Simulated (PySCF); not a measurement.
Here is a job for PySCF.
```python
from pyscf import gto, scf, dft, solvent

mol = gto.Mole()
mol.atom = '''
    Si   -0.238345   -0.384236    0.393173
    H    -1.012533   -1.274069   -0.434734
    F     0.483263    0.739264   -0.563298
'''
mol.basis = 'def2-svpd'
mol.charge = 0
mol.spin = 2
mol.verbose = 4
mol.build()

mf = dft.UKS(mol)
mf.xc = 'pbe0'
mf = mf.PCM()
mf.with_solvent.method = 'IEF-PCM'
mf.with_solvent.eps = 4.7113
mf.kernel()
mf.analyze()
```

Question: What does this run give for the dipole moment, total energy, number of basis functions, HOMO energy, <S^2>?

Answer: 
```
Property                           Result
-------------------------  --------------
dipole moment                      1.74 D
total energy               -389.490911 Ha
number of basis functions              55
HOMO energy                      -5.43 eV
<S^2>                               2.002
```

These values belong to the state on which the SCF converged, which isn't shown to be the lowest.
